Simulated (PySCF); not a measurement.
[Tl(NCS)2]+ at several levels of theory

Computed with PySCF 2.14.0 (density fitting, no spin-orbit coupling) at the geometry relaxed with PBE0:

```xyz
7
[Tl(NCS)2]+ (singlet)
Tl    0.0000    0.0000    1.0619
N     2.0189    0.0000    1.4166
C     2.9223    0.0000    0.5804
S     4.1892    0.0000   -0.3131
N    -2.0189    0.0000    1.4166
C    -2.9223    0.0000    0.5804
S    -4.1892    0.0000   -0.3131
```

```tsv
level	basis	state	HOMO (eV)	gap (eV)	charge on Tl1 (e)	dipole about the centre of mass (D)	largest force component (eV/Å)
PBE0	Tl def2-SVP with ECP60, N def2-SVP, C def2-SVP, S def2-SVP	singlet	-12.08	2.97	0.98	2.26	0.02
PBE0	Tl def2-TZVP with ECP60, N def2-TZVP, C def2-TZVP, S def2-TZVP	singlet	-11.99	3.04	1.10	2.12	0.37
```

Charges are Mulliken's, which hang on the basis. The relaxation used the grid (50, 194), these runs (75, 302) or, all-electron (x2c bases, spin-free X2C Hamiltonian), (99, 590).

**Question.** A further run in the first row's basis gives HOMO (eV) -10.89, gap (eV) 1.33, charge on Tl1 (e) 0.87, dipole about the centre of mass (D) 2.24, largest force component (eV/Å) 0.93. Which level was it?
A. revPBE
B. B3LYP

**Answer.** A. The others give HOMO -11.78 eV (B3LYP).

In the first row's basis the gap widens with exact exchange: 1.3 eV for revPBE (none); 2.6 to 3.0 eV for B3LYP, PBE0 (a fixed share).

Time and hardware: 4 timed runs behind this (inputs of 7 atoms) needed 5.8 to 20 s of wall time each, on 2 threads of Arm Neoverse V2. The hosts were shared, so the times are rough.
